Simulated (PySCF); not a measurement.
A side-by-side comparison of computed properties.

First species: C₃H₁₀O₂Si₃.
SMILES with atom numbers: `[O:1]=[CH:2][SiH2:3][O:4]/[C:5]([SiH3:6])=[CH:7]\[SiH3:8]` (hydrogens: H9 on C2; H10, H11 on Si3; H12, H13, H14 on Si6; H15 on C7; H16, H17, H18 on Si8)

Second species: C3H11F2NSi3.
InChI=1S/C3H11F2NSi3/c1-6-2-3(4,5)8-9-7/h2H,8-9H2,1,7H3/b6-2+

Levels: PBE0/pcSseg-1 for dipole moment, HOMO energy, LUMO energy and HOMO–LUMO gap; GFN2-xTB for rotational constant A and rotational constant C. Geometries: GFN2-xTB. Each species is one conformer at its optimised geometry, gas phase, non-relativistic unless stated; the electronic structure was computed with PySCF and density fitting.

The conformers computed, where there is a choice (atom-mapped SMILES and torsion angles):
- `[O:1]=[CH:2][SiH2:3][O:4]/[C:5]([SiH3:6])=[CH:7]\[SiH3:8]`: O1–C2–Si3–O4 179°, C2–Si3–O4–C5 -179°, Si3–O4–C5–Si6 12°
- `[CH3:1]/[N:2]=[CH:3]/[C:4]([F:5])([F:6])[SiH2:7][SiH2:8][SiH3:9]`: N2–C3–C4–F5 78°, C3–C4–Si7–Si8 57°, C4–Si7–Si8–Si9 35°

Question: Which of the two has the higher rotational constant A, and by how much?

Answer: The first: 1.270 GHz against 1.124 GHz, a difference of 0.146 GHz.

Question: Which has the higher HOMO–LUMO gap?

Answer: The second: 6.33 eV against 5.46 eV, a difference of 0.87 eV.

Question: Which has the higher rotational constant C?

Answer: The second: 0.645 GHz against 0.487 GHz, a difference of 0.158 GHz.

Question: Which has the higher HOMO energy?

Answer: The first: -7.10 eV against -7.67 eV, a difference of 0.57 eV.

Question: Which has the higher LUMO energy?

Answer: The second: -1.34 eV against -1.64 eV, a difference of 0.30 eV.

Question: Which has the higher dipole moment?

Answer: The second: 3.24 D against 2.93 D, a difference of 0.31 D.

On the first: The dipole equals about 9.8 × 10⁻³⁰ C·m (1 D = 3.33564 × 10⁻³⁰ C·m). A dipole of 2.93 D is allowed in C1, and pure rotational transitions are dipole-allowed.

On the second: A dipole of 3.24 D is allowed in C1, and pure rotational transitions are dipole-allowed. The dipole equals about 10.8 × 10⁻³⁰ C·m (1 D = 3.33564 × 10⁻³⁰ C·m).

Cost: of two timed runs behind this (PBE0/pcSseg-1 NMR shielding; inputs of 18 to 20 atoms), the shorter took 74 s of wall time and the longer 97 s, on one thread of Arm Neoverse N1. The hosts were shared with other jobs.
